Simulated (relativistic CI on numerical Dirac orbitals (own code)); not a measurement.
**Radial parameters of Cf XXII**

Calculated at this level of theory: Dirac-Coulomb-Breit CI, separate exchange-only KLI orbitals for each configuration, model QED (radiative potential, 1s self-energy scaled to tabulated hydrogen-like ionisation energies), unscaled Slater integrals (own radial code, finite nucleus).

Slater integrals F^k, G^k are unscaled and averaged over j, outside the closed core [Kr] 4d10 4f14; ζ comes from projecting the Hamiltonian with its Breit term on Σ l·s of the shell.

- 5s2 5p6 5d9: ζ(5d) = 47147 cm⁻¹; <r>(5d) = 0.7118, <r^2>(5d) = 0.5695 (bohr units).
- 5s2 5p6 5d8 5f: F^2(5d,5d) = 147330, F^4(5d,5d) = 101640, ζ(5d) = 47387, F^2(5d,5f) = 134400, F^4(5d,5f) = 91250, G^1(5d,5f) = 166440, G^3(5d,5f) = 106200, G^5(5d,5f) = 77286, ζ(5f) = 6739.7 cm⁻¹; <r>(5d) = 0.711, <r^2>(5d) = 0.5682, <r>(5f) = 0.8051, <r^2>(5f) = 0.7349 (bohr units).
- 5s2 5p5 5d10: ζ(5p) = 485260 cm⁻¹; <r>(5p) = 0.6372, <r^2>(5p) = 0.4551 (bohr units).

Problem. Give the Racah parameters of the d shell in 5s2 5p6 5d8 5f.

Solution. B = F²/49 − 5F⁴/441 = 1854 cm⁻¹ and C = 35F⁴/441 = 8067 cm⁻¹.

In this model ζ of a weakly bound d, f or g electron outside closed shells comes out too small, for d by up to a factor of two or three and at times with the wrong sign; that of an outer p electron is too small as well.

Averages of the first 10 configurations, taken without configuration mixing, which lowers the lowest level and can move excited configurations by several eV; other configurations of the list can lie among them:

```json
{"Configuration": "5s2 5p6 5d9", "Parity": "even", "States": "10", "Average energy above the lowest level (eV)": "7.2"}
{"Configuration": "5s2 5p6 5d8 5f", "Parity": "odd", "States": "630", "Average energy above the lowest level (eV)": "154.5"}
{"Configuration": "5s2 5p5 5d10", "Parity": "odd", "States": "6", "Average energy above the lowest level (eV)": "172.8"}
{"Configuration": "5s2 5p6 5d8 6s", "Parity": "even", "States": "90", "Average energy above the lowest level (eV)": "140.1"}
{"Configuration": "5s2 5p6 5d8 5g", "Parity": "even", "States": "810", "Average energy above the lowest level (eV)": "286.8"}
{"Configuration": "5s 5p6 5d10", "Parity": "even", "States": "2", "Average energy above the lowest level (eV)": "314.4"}
{"Configuration": "5s2 5p5 5d9 5f", "Parity": "even", "States": "840", "Average energy above the lowest level (eV)": "318.9"}
{"Configuration": "5s2 5p6 5d8 6p", "Parity": "odd", "States": "270", "Average energy above the lowest level (eV)": "194.1"}
{"Configuration": "5s2 5p6 5d7 5f 6s", "Parity": "odd", "States": "3360", "Average energy above the lowest level (eV)": "289.0"}
{"Configuration": "5s2 5p6 5d7 6s 6p", "Parity": "odd", "States": "1440", "Average energy above the lowest level (eV)": "328.9"}
```

Timing: the calculation behind this took 2.2 s of wall time on one thread of Intel Xeon 6975P-C (Granite Rapids). The host was shared, so the time is rough.
